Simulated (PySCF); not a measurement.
# Dipole moment and polarisability of `COC(=O)C1CC1`

Compound: C₅H₈O₂.
Cartesian coordinates in Å at the GFN2-xTB level; atoms count from 1:
```xyz
15
C5H8O2 angstrom
C      2.7704    0.0492    0.0618
O      1.4964   -0.5149    0.3383
C      0.4356    0.1881   -0.0944
O      0.5282    1.2349   -0.6833
C     -0.8302   -0.4985    0.2527
C     -1.9837   -0.3668   -0.7119
C     -2.0253    0.3633    0.5808
H      2.8610    1.0311    0.5312
H      3.5034   -0.6397    0.4732
H      2.9093    0.1612   -1.0156
H     -0.6927   -1.4300    0.7834
H     -2.6180   -1.2283   -0.8507
H     -1.8004    0.2076   -1.6070
H     -2.6889    0.0199    1.3591
H     -1.8697    1.4309    0.5604
```

Level: wB97X-D/def2-SVPD (PySCF), static field, nuclei fixed, core orbitals frozen in the response. The polarisability tensor in these axes (au):

```
x   80.33 -0.14  0.91
y   -0.14 58.11 -1.79
z    0.91 -1.79 55.99
```

Problem. Give the principal values, the mean and the anisotropy Δα = √{½[(α1 − α2)² + (α2 − α3)² + (α1 − α3)²]}.

Solution. Principal values 54.94, 59.12 and 80.36 au; mean 64.81 au = 9.60 Å³ = 10.69 × 10⁻⁴⁰ C²·m²/J; Δα = 23.61 au (36 % of the mean).

Problem. What is the dipole moment, and where does it point?

Solution. (0.00, -1.51, 0.85) D, 1.73 D in size, pointing from the negative to the positive side. Measured along this direction, the outermost atoms are O4 at the negative end and H11 at the positive end.

Problem. In a dilute gas of rigid molecules at 350 K, how does the orientational term μ²/3kT compare with the electronic polarisability?

Solution. In Gaussian units μ²/3kT = 20.67 Å³ against 9.60 Å³, a ratio of 2.15; the Debye molar polarisation (4π/3)N_A(α + μ²/3kT) is 76.4 cm³/mol, leaving out the vibrational part.

Problem. What would n − 1 = 2πNα be for an ideal gas of these molecules at 400 K and 1 atm, electronic part alone?

Solution. N = p/kT = 1.8347 × 10¹⁹ cm⁻³, so n − 1 = 2π × N × 9.60 × 10⁻²⁴ cm³ = 1107 × 10⁻⁶ at long wavelengths, for an ideal gas.

Problem. Give the principal axes and the span of the nuclei along them.

Solution. Largest value along (1.00, -0.01, 0.04), where the nuclei span 6.16 Å; middle along (0.03, 0.87, -0.49), 3.07 Å; least along (-0.03, 0.49, 0.87), 2.54 Å. The response follows the extents in order.

Problem. Sum over states: ᾱ = Σ f/ω², ω in Eh. What share falls to these 8 lowest TDDFT singlets (eV, f)? 6.08, 0.0004; 8.02, 0.3150; 8.16, 0.0309; 8.26, 0.0077; 8.37, 0.1463; 8.77, 0.0180; 8.86, 0.0023; 8.93, 0.0013.

Solution. They add up to 5.81 au, 9.0 % of the 64.81 au; the largest single term is 3.62 au, from the state at 8.02 eV. Terms in order: 0.01, 3.62, 0.34, 0.08, 1.54, 0.17, 0.02, 0.01 au. Higher excitations give the rest. The strengths listed sum to 0.522.

Problem. What depolarisation ratio follows for Rayleigh scattering of linearly polarised light, taking the static tensor?

Solution. ρ = 3Δα²/(45ᾱ² + 4Δα²) = 1672.5/(189006 + 2230.1) = 0.00875.

Geometry: GFN2-xTB, one conformer, isolated molecule.

The run behind these numbers computed excited states as well. The run took 32 s of wall time on Arm Neoverse V2, one thread, no GPU, on a shared host.

The pairwise dispersion term of wB97X-D wasn't added to the energies; at a given geometry it leaves orbitals and properties as they are.
